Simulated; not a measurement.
Reaction (ligand exchange at the Si–C bond): `C[SiH2]C(F)Cl` + `S[SiH](Cl)Cl` → `C[SiH2]S[SiH](Cl)Cl` + `FCCl`

Calculated with an electronic-structure code (gas phase, PBE0-D4/def2-TZVP geometries, no zero-point term in ΔE). CCSD(T)/CBS is the MP2 limit (def2-TZVPP, def2-QZVPP) plus CCSD(T) − MP2 in def2-TZVPP, frozen cores. This one scheme is used for every species. Functionals use def2-TZVPP. B3LYP here is the variant with VWN-RPA as its local correlation; programs differ in this. Each species was taken in one conformer, which may not be the lowest.

`C[SiH2]C(F)Cl`:

Z-matrix (Å, degrees):
```
C
Si 1 1.860
H 1 1.092 2 110.3
H 1 1.091 2 110.7 3 -120.0
H 1 1.092 2 110.6 3 119.8
C 2 1.911 1 109.6 3 58.6
H 2 1.488 1 111.8 3 -59.3
H 2 1.485 1 112.9 3 177.1
Cl 6 1.785 2 109.4 1 60.1
F 6 1.372 2 110.5 1 -59.8
H 6 1.092 2 114.4 1 178.4
```

`S[SiH](Cl)Cl`:

Cartesian coordinates in Å:
```
S -0.502 -1.598 -0.407
Si 0.118 0.291 0.308
Cl 1.126 -0.075 2.038
Cl 1.336 1.248 -1.022
H -1.073 -1.071 -1.506
H -1.005 1.204 0.588
```

`C[SiH2]S[SiH](Cl)Cl`:

Cartesian coordinates in Å:
```
C 1.343 -0.631 0.852
Si -0.100 -1.429 -0.007
S -0.800 -0.309 -1.720
Si -1.105 1.607 -0.914
Cl -1.945 1.537 0.951
Cl 0.637 2.670 -0.751
H 2.151 -0.425 0.148
H 1.054 0.306 1.331
H 1.719 -1.307 1.625
H 0.282 -2.723 -0.627
H -1.234 -1.648 0.923
H -2.003 2.353 -1.812
```

`FCCl`:

Z-matrix (Å, degrees):
```
C
F 1 1.355
Cl 1 1.766 2 110.5
H 1 1.089 2 109.3 3 -118.4
H 1 1.089 2 109.3 3 118.4
```

| level | ΔE (kJ/mol) | difference from CCSD(T)/CBS |
| --- | --- | --- |
| PBE-D4 | -86.6 | 0.9 |
| PBE0-D4 | -91.1 | -3.6 |
| B3LYP-D4 | -87.2 | 0.3 |
| ωB97X-V | -85.0 | 2.5 |
| HF/def2-TZVPP | -84.6 | 2.9 |
| SCS-MP2/def2-TZVPP | -88.9 | -1.4 |
| CCSD(T)/def2-TZVPP | -85.6 | 1.9 |
| HF/def2-QZVPP | -84.4 | 3.1 |
| MP2/def2-QZVPP | -94.6 | -7.1 |
| CCSD/CBS(def2) | -86.1 | 1.4 |
| CCSD(T)/CBS | -87.5 | 0 |

Largest T1 diagnostic among the species: 0.011.

From PBE to PBE0 (25 % exact exchange), in def2-TZVPP and without D4, ΔE moves by −4.8 kJ/mol. The D4 term adds −10.6 kJ/mol with B3LYP and −6.3 kJ/mol with PBE0; it sums over pairs of atoms, weighted by their polarisabilities, and B3LYP, whose exchange is more repulsive, gets the larger term.

CCSD(T)/CBS has its own doubt, a few kJ/mol and more with outer-core shells, so smaller differences from it don't rank the levels.

Wall-clock times of runs on species here (5 to 12 atoms): PBE-D4/def2-TZVPP single point (4 runs), 0.7 to 2.4 s each on 2 to 4 threads, plus one NVIDIA H100 GPU for one of the runs; wB97X-V/def2-TZVPP single point (4 runs), 1.7 to 7 s each on 2 to 4 threads, plus one NVIDIA H100 GPU for one of the runs; CCSD(T)/def2-TZVPP single point (4 runs), 2.4 s to 2.3 min each on 2 to 4 threads, plus one NVIDIA H100 GPU for one of the runs; PBE0-D4/def2-TZVP vibrational analysis (2 runs), 9.5 to 68 s each on 2 to 4 threads. They ran on AMD EPYC 7R13 or Arm Neoverse V2 (where recorded). Some hosts and some GPUs were shared with other jobs. The program was a development build.
